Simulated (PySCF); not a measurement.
## A series of derivatives of C[N+]1(C)[BH2-]CCC1

Parent skeleton `[CH3:1][N+:2]1([CH3:3])[BH2-:4][CH2:5][CH2:6][CH2:7]1`; one hydrogen on atom 6 is replaced by X. Hydrogens on one atom are averaged.

- PBE0-D3(BJ)/def2-SVP structure
- σ from GIAO-PBE0/pcSseg-1
- code: PySCF 2.14.0 with density-fitted response routines
- equivalent nuclei averaged, a single conformation, in vacuum, relativity neglected

References, each an isolated molecule treated in the same way: $^{13}$C (184.41 ppm) and $^{1}$H (31.27 ppm) vs TMS; $^{15}$N (265.67 ppm) against NH3; $^{11}$B (100.73 ppm) against BF3·OEt2.

Parent (X = H): C1 49.7, N2 71.4, C3 49.7, B4 -6.1, C5 10.3, C6 25.8, C7 66.1, H(C1) 2.37, H(C3) 2.37 ppm. Effects are Δδ = δ(X) − δ(H), positive for deshielding.

Task: Give Δδ (ppm) for X = C(S)CH3, cPr, iPr, allyl, N(SiH3)2, F, nPr, CH=NMe.

Result: 
```
       X                                    SMILES    C1     N2    C3    B4     C5     C6    C7  H(C1)  H(C3)
 C(S)CH3           CC(=S)[C@H]1C[BH2-][N+](C)(C)C1  -1.7   +2.5  +2.2  -0.2  +16.3  +40.2  +2.5  -0.01  +0.22
     cPr            C[N+]1(C)[BH2-]C[C@H](C2CC2)C1  +1.9   -3.7  +4.4  +1.3  +10.6  +22.4  +5.3  -0.12  +0.10
     iPr            CC(C)[C@H]1C[BH2-][N+](C)(C)C1  -0.6   +0.0  +2.8  -0.2   +8.7  +21.4  +5.2  -0.07  +0.11
   allyl            C=CC[C@@H]1C[BH2-][N+](C)(C)C1  -0.9   +0.0  +2.7  -0.6   +9.7  +16.9  +4.7  -0.08  +0.12
N(SiH3)2  C[N+]1(C)[BH2-]C[C@H](N([SiH3])[SiH3])C1  +6.0  -11.4  +5.4  +2.0  +17.9  +32.4  +1.7  +0.11  +0.03
       F               C[N+]1(C)[BH2-]C[C@@H](F)C1  +0.1   -2.2  +3.0  +0.1  +10.1  +69.6  +3.1  -0.13  +0.13
     nPr              CCC[C@H]1C[BH2-][N+](C)(C)C1  +1.6   -2.3  +4.0  +1.0   +9.4  +15.5  +6.5  -0.03  +0.10
  CH=NMe           C/N=C/[C@H]1C[BH2-][N+](C)(C)C1  +2.1   +1.4  -1.3  +0.1   +6.6  +20.5  +1.8  +0.15  -0.02
```

Task: Which position responds most, and to which substituents?

Result: C6: from +15.5 ppm with nPr to +69.6 ppm with F.

Experimental scales use liquid or dissolved standards, which lie at an offset from isolated NH3 (liquid NH3: subtract about 20 ppm).

Timing: 9 timed runs behind this (PBE0/pcSseg-1 NMR shielding; inputs of 21 to 30 atoms) needed 24 s to 3 min of wall time each (median 55 s), on one thread of various AMD EPYC, Arm Neoverse and Intel Xeon processors (where recorded). Some hosts were shared, so the times are rough.
